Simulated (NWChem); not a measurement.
Species: GaH2SCl2F; SMILES of its parts S.[Cl][Ga]([Cl])[F]

```xyz
7

Ga     0.1651     0.1881     0.2622
F     -0.3345    -0.1502     1.9381
Cl    -0.2635     2.1533    -0.5072
Cl     1.8987    -0.9197    -0.4190
S     -1.6995    -1.3437    -0.6140
H     -0.7970    -2.3635    -0.7134
H     -1.9187    -1.5878     0.7131
```
Atoms are numbered in this order, from 1.

Computed with NWChem. Pople sets run with spherical d functions. Medium grid unless said otherwise, to which SCAN and Minnesota functionals are sensitive. Geometry: optimised at PBE-D3(BJ)/def2-SVP. Total energies of different functionals are on different scales.

| level | energy (Ha) | highest occupied level (eV) | orbital gap (eV) | dipole (D) |
|---|---|---|---|---|
| B3LYP/6-31G* | -3344.3998 | -8.63 | 7.05 | 4.50 |
| PBE/6-31G* | -3343.3690 | -7.48 | 5.24 | 4.48 |
| M06/6-31G* | -3344.2042 | -8.91 | (withheld) | 4.55 |
| PBE0/6-31G* | -3343.5216 | -8.97 | 7.65 | 4.53 |
| CAM-B3LYP/6-31G* | -3344.4369 | -10.31 | 10.05 | 4.53 |
| RPBE/6-31G* | -3344.0794 | -7.44 | 5.30 | 4.47 |
| M06-L/6-31G* | -3344.2380 | -7.90 | 5.95 | 4.52 |
| M05-2X/6-31G* | -3344.2019 | -10.40 | 10.21 | 4.56 |
| OLYP/6-31G* | -3344.8753 | -7.35 | 5.36 | 4.48 |

Problem. Fill in the missing entries.

Solution. 
- M06/6-31G*, orbital gap (eV): 7.37
